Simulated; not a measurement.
A geometry optimisation was started from the structure below. CH7ClSi2 (intended: SMILES C[SiH2][SiH2]Cl), torsions set: C1-Si2-Si3-Cl4 = 120 deg, H5-C1-Si2-Si3 = -60 deg.

```xyz
11

C     -0.5362    -1.5809    -0.3515
Si     0.5847    -0.1111    -0.6080
Si    -0.0730     1.5573     0.7216
Cl     1.4901     2.0653     2.0182
H     -0.4822    -1.9060     0.7078
H     -1.5795    -1.2973    -0.5993
H     -0.2118    -2.4121    -1.0106
H      1.9670    -0.4855    -0.2754
H      0.5134     0.3222    -2.0111
H     -1.2392     1.1240     1.5054
H     -0.4334     2.7241    -0.0972
```
Charge 0, spin multiplicity 1.

Task: Describe the outcome of relaxing it with B3LYP (VWN5)/def2-TZVP, restricted as run.

Result: After 26 energy evaluations the energy has fallen by 21.65 kJ/mol and the intended bonds are there. The end point (C1): minimum. The set torsions now read 57, -59°.

Final geometry:
```xyz
11

C     -0.3277    -1.7090    -0.1885
Si     0.3986    -0.0851    -0.8019
Si    -0.0676     1.6981     0.6604
Cl     0.6600     1.2453     2.5633
H      0.0642    -1.9612     0.7985
H     -1.4156    -1.6512    -0.1172
H     -0.0759    -2.5221    -0.8725
H      1.8733    -0.1903    -0.9446
H     -0.1641     0.2715    -2.1323
H     -1.5232     1.9426     0.8030
H      0.5779     2.9613     0.2318
```

Bonds are judged by distance (1.2 times the sum of covalent radii, 1.32 for bridging hydrogen, 1.5 where pieces are held stiffly; atoms across a flat four-ring of two O, N, S or halogen bridges, and doubly bridged s-block atoms, are not joined).
